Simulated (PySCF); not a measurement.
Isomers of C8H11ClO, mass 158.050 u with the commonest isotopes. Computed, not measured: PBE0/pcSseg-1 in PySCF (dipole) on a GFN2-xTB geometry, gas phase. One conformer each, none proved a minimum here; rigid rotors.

Question: Order these by rotational constant C, largest first.
A. `[CH2:1]=[CH:2][C@@:3]1([Cl:4])[CH2:5][CH2:6][C@@H:7]2[O:8][C@@H:9]2[CH2:10]1` with C1–C2–C3–Cl4 119°, C2–C3–C5–C6 60°, C3–C5–C6–C7 52°, C5–C6–C7–O8 49°, C6–C7–O8–C9 -111°
B. `[CH2:1]=[CH:2]/[C:3]([CH3:4])=[C:5](\[CH2:6][CH3:7])[C:8](=[O:9])[Cl:10]` with C1–C2–C3–C4 35°, C3–C5–C6–C7 79°, C3–C5–C8–O9 9°
C. `C[C@@]12CC[C@@](Cl)(CC1=O)C2`
D. `[CH2:1]=[CH:2][C@@:3]1([C:4](=[O:5])[Cl:6])[CH2:7][C:8]1([CH3:9])[CH3:10]` with C1–C2–C3–C4 -101°, C2–C3–C4–O5 166°
E. `[CH2:1]=[CH:2]/[C:3]([C:4](=[O:5])[Cl:6])=[C:7](\[CH3:8])[CH2:9][CH3:10]` with C1–C2–C3–C4 44°, C2–C3–C4–O5 -151°, C3–C7–C9–C10 -95°
F. `[CH2:1]=[CH:2][C@@H:3]1[CH2:4][C@:5]1([CH2:6][CH3:7])[C:8](=[O:9])[Cl:10]` with C1–C2–C3–C4 -151°, C4–C5–C6–C7 134°, C4–C5–C8–O9 -26°

Answer: A (842.4 MHz), C (787.6 MHz), D (748.1 MHz), F (730.9 MHz), E (629.0 MHz), B (577.2 MHz).

Question: Order these by radius of gyration √(Σ m r²/M), largest first.
A. `[CH2:1]=[CH:2][C@@:3]1([C:4](=[O:5])[Cl:6])[CH2:7][C:8]1([CH3:9])[CH3:10]` with C1–C2–C3–C4 -101°, C2–C3–C4–O5 166°
B. `C[C@@]12CC[C@@](Cl)(CC1=O)C2`
C. `[CH2:1]=[CH:2]/[C:3]([CH3:4])=[C:5](\[CH2:6][CH3:7])[C:8](=[O:9])[Cl:10]` with C1–C2–C3–C4 35°, C3–C5–C6–C7 79°, C3–C5–C8–O9 9°
D. `[CH2:1]=[CH:2][C@@H:3]1[CH2:4][C@:5]1([CH2:6][CH3:7])[C:8](=[O:9])[Cl:10]` with C1–C2–C3–C4 -151°, C4–C5–C6–C7 134°, C4–C5–C8–O9 -26°
E. `[CH2:1]=[CH:2]/[C:3]([C:4](=[O:5])[Cl:6])=[C:7](\[CH3:8])[CH2:9][CH3:10]` with C1–C2–C3–C4 44°, C2–C3–C4–O5 -151°, C3–C7–C9–C10 -95°

Answer: C (2.387 Å), E (2.327 Å), D (2.254 Å), A (2.190 Å), B (2.145 Å).

Question: Order these by rotational constant A, smallest first.
A. `C[C@@]12CC[C@@](Cl)(CC1=O)C2`
B. `[CH2:1]=[CH:2]/[C:3]([CH3:4])=[C:5](\[CH2:6][CH3:7])[C:8](=[O:9])[Cl:10]` with C1–C2–C3–C4 35°, C3–C5–C6–C7 79°, C3–C5–C8–O9 9°
C. `[CH2:1]=[CH:2]/[C:3]([C:4](=[O:5])[Cl:6])=[C:7](\[CH3:8])[CH2:9][CH3:10]` with C1–C2–C3–C4 44°, C2–C3–C4–O5 -151°, C3–C7–C9–C10 -95°
D. `[CH2:1]=[CH:2][C@@H:3]1[CH2:4][C@:5]1([CH2:6][CH3:7])[C:8](=[O:9])[Cl:10]` with C1–C2–C3–C4 -151°, C4–C5–C6–C7 134°, C4–C5–C8–O9 -26°

Answer: D (1494 MHz), C (1597 MHz), B (1778 MHz), A (2143 MHz).

```json
{"SMILES": "C=C[C@@H]1C[C@]1(CC)C(=O)Cl", "point group": "C1", "Ia (u·Å²)": "338.35", "Ib (u·Å²)": "576.70", "Ic (u·Å²)": "691.47", "κ": "-0.62", "μa (D)": "1.39", "μb (D)": "2.88", "μc (D)": "0.94"}
{"SMILES": "C=C/C(C(=O)Cl)=C(\\C)CC", "point group": "C1", "Ia (u·Å²)": "316.46", "Ib (u·Å²)": "592.05", "Ic (u·Å²)": "803.44", "κ": "-0.54", "μa (D)": "2.69", "μb (D)": "2.92", "μc (D)": "0.44"}
{"SMILES": "C[C@@]12CC[C@@](Cl)(CC1=O)C2", "point group": "C1", "Ia (u·Å²)": "235.81", "Ib (u·Å²)": "576.48", "Ic (u·Å²)": "641.69", "κ": "-0.87", "μa (D)": "0.08", "μb (D)": "2.12", "μc (D)": "0.15"}
{"SMILES": "C=C[C@@]1(C(=O)Cl)CC1(C)C", "point group": "C1", "Ia (u·Å²)": "339.34", "Ib (u·Å²)": "500.58", "Ic (u·Å²)": "675.57", "κ": "-0.29", "μa (D)": "3.04", "μb (D)": "1.92", "μc (D)": "0.38"}
{"SMILES": "C=C/C(C)=C(\\CC)C(=O)Cl", "point group": "C1", "Ia (u·Å²)": "284.22", "Ib (u·Å²)": "640.51", "Ic (u·Å²)": "875.64", "κ": "-0.65", "μa (D)": "3.87", "μb (D)": "1.67", "μc (D)": "0.26"}
{"SMILES": "C=C[C@@]1(Cl)CC[C@@H]2O[C@@H]2C1", "point group": "C1", "Ia (u·Å²)": "283.97", "Ib (u·Å²)": "544.30", "Ic (u·Å²)": "599.92", "κ": "-0.82", "μa (D)": "1.07", "μb (D)": "2.37", "μc (D)": "0.70"}
```

Time and hardware: 6 timed runs behind this (PBE0/pcSseg-1 NMR shielding; inputs of 21 atoms) took 44 s to 3.2 min of wall time each (median 81 s), on one thread of various Arm Neoverse and Intel Xeon processors (where recorded). Some hosts were shared with other jobs, which can slow a run.
